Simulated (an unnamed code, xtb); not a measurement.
One start relaxed at several levels (xtb for GFN2-xTB, else the unnamed code in def2-TZVP; the unnamed code runs restricted): C5H4O (intended: SMILES O=C1C=CC=C1), flat, all ring bonds of one length.

```xyz
10

O     -0.1363     1.8996    -1.7436
C     -0.0617     0.8599    -0.7893
C     -1.1034     0.4458     0.0710
C     -0.6179    -0.6181     0.8641
C      0.7241    -0.8615     0.4940
C      1.0677     0.0519    -0.5279
H     -2.0983     0.8691     0.1147
H     -1.1755    -1.1525     1.6217
H      1.3740    -1.6150     0.9185
H      2.0273     0.1206    -1.0232
```
Charge 0, spin multiplicity 1.

Bonds are judged by distance (1.2 times the sum of covalent radii, 1.32 for bridging hydrogen, 1.5 where pieces are held stiffly; atoms across a flat four-ring of two O, N, S or halogen bridges, and doubly bridged s-block atoms, are not joined).

```json
[
 {"level": "GFN2-xTB", "first stationary point": "minimum", "lowering from it (kcal/mol)": "0.0", "final structure": "same bonds", "point group": "C2v", "C–C bonds (Å)": "1.333 to 1.498", "C–O bonds (Å)": "1.204", "C–H bonds (Å)": "1.073 to 1.075", "lowest mode (cm⁻¹)": "167", "rough cost (core-s, shared machine)": "-"},
 {"level": "PBE0-D3(BJ)", "first stationary point": "minimum", "lowering from it (kcal/mol)": "0.0", "final structure": "same bonds", "point group": "C2v", "C–C bonds (Å)": "1.332 to 1.502", "C–O bonds (Å)": "1.203", "C–H bonds (Å)": "1.079 to 1.082", "lowest mode (cm⁻¹)": "207", "rough cost (core-s, shared machine)": "200"}
]
```
